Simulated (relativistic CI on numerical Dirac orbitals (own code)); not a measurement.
Line list: Electric-dipole lines, Mt LIV

Computed by Dirac-Coulomb-Breit CI, separate exchange-only KLI orbitals for each configuration, model QED, unscaled Slater integrals (own radial code, finite nucleus).

Configurations in the expansion (outside the closed core [Ar] 3d10): 4s2 4p6 4d10 4f10, 4s2 4p6 4d9 4f11, 4s2 4p6 4d8 4f12, 4s2 4p6 4d10 4f9 5s, 4s2 4p5 4d10 4f11, 4s2 4p6 4d10 4f8 5s2, 4s2 4p6 4d10 4f9 5p, 4s2 4p6 4d10 4f8 5s 5p, 4s2 4p6 4d9 4f10 5s, 4s2 4p4 4d10 4f12, 4s 4p6 4d10 4f11, 4s2 4p5 4d9 4f12, 4p6 4d10 4f12, 4s 4p6 4d9 4f12, 4p6 4d10 4f11 5s, 4p6 4d10 4f11 5p, 4p6 4d10 4f10 5s2. Levels of other configurations are missing.

```
λ vac (nm)                         Lower                          Upper   A (s⁻¹)  log gf  S velocity/length
    2.4198    4s2 4p6 4d10 4f10 5I_8 [1]   4s2 4p6 4d9 4f11 5H°_7 [169]  7.71e+12    1.01               0.85
    2.4394    4s2 4p6 4d10 4f10 5I_7 [8]   4s2 4p6 4d9 4f11 5H°_6 [290]  3.54e+12    0.61               0.87
    2.4405    4s2 4p6 4d10 4f10 3H_6 [4]   4s2 4p6 4d9 4f11 3G°_5 [213]  6.67e+12    0.82               0.89
    2.4407    4s2 4p6 4d10 4f10 3G_5 [2]   4s2 4p6 4d9 4f11 3F°_4 [183]  2.37e+12    0.28               0.92
    2.4416    4s2 4p6 4d10 4f10 3F_4 [6]   4s2 4p6 4d9 4f11 3D°_3 [226]  2.80e+12    0.24               0.92
    2.4426   4s2 4p6 4d10 4f10 5I_8 [10]   4s2 4p6 4d9 4f11 3I°_7 [313]  3.30e+12    0.65               0.83
    2.4446   4s2 4p6 4d10 4f10 5G_6 [13]   4s2 4p6 4d9 4f11 5F°_5 [333]  6.29e+12    0.79               0.89
    2.4636   4s2 4p6 4d10 4f10 3L_9 [16]   4s2 4p6 4d9 4f11 3K°_8 [320]  4.12e+12    0.80               0.82
    2.4654    4s2 4p6 4d10 4f10 3F_4 [5]   4s2 4p6 4d9 4f11 3D°_3 [198]  3.27e+12    0.32               0.91
    2.4790    4s2 4p6 4d10 4f10 3G_5 [2]   4s2 4p6 4d9 4f11 3F°_4 [150]  3.55e+12    0.47               0.88
    2.4825    4s2 4p6 4d10 4f10 3F_4 [6]   4s2 4p6 4d9 4f11 3F°_4 [183]  2.44e+12    0.31               1.03
    2.4842    4s2 4p6 4d10 4f10 3G_5 [2]   4s2 4p6 4d9 4f11 3G°_5 [147]  1.30e+12    0.12               1.00
    2.4880  4s2 4p6 4d10 4f10 3M_10 [20]   4s2 4p6 4d9 4f11 3L°_9 [311]  3.36e+12    0.77               0.81
    2.4931    4s2 4p6 4d10 4f10 3G_5 [2]   4s2 4p6 4d9 4f11 3G°_5 [144]  1.65e+12    0.23               0.98
    2.4990    4s2 4p6 4d10 4f10 3D_2 [3]   4s2 4p6 4d9 4f11 3P°_1 [142]  4.78e+12    0.13               0.94
    2.5075    4s2 4p6 4d10 4f10 3H_6 [4]   4s2 4p6 4d9 4f11 3H°_6 [151]  2.99e+12    0.56               1.01
    2.5254    4s2 4p6 4d10 4f10 5I_8 [1]   4s2 4p6 4d9 4f11 5I°_8 [130]  4.19e+12    0.83               0.99
    2.5511  4s2 4p6 4d10 4f10 3M_10 [20]  4s2 4p6 4d9 4f11 3M°_10 [252]  2.52e+12    0.71               0.95
    2.5620    4s2 4p6 4d10 4f10 3D_2 [3]   4s2 4p6 4d9 4f11 3F°_3 [133]  2.51e+12    0.24               1.03
    2.6200    4s2 4p6 4d10 4f10 3G_5 [2]   4s2 4p6 4d9 4f11 3H°_6 [120]  9.13e+11    0.09               1.10
```

Terms are leading LS components. Brackets give the number of a level in order of energy, since labels repeat. The list gives strong lines, with weight on those to low levels, among the lowest 400 of 9932 levels, so that lines to higher ones, which can be the strongest, are missing. Levels whose partners in the same complex of configurations lie outside the list can be far off, and so can their lines. Rates are taken at the computed energies, electric ones in the length gauge. A velocity-to-length ratio far from 1 marks an uncertain rate.

At this charge energies of transitions that change n are usually good to better than 1 %, and those within a shell (Δn = 0) to a few per cent.

LS names give the leading component of a level, which can be under half, so a name can repeat, a term be missing and a line seem to break the LS rules.

Cost: the calculation behind this took 18 s of wall time on one thread (processor not recorded).
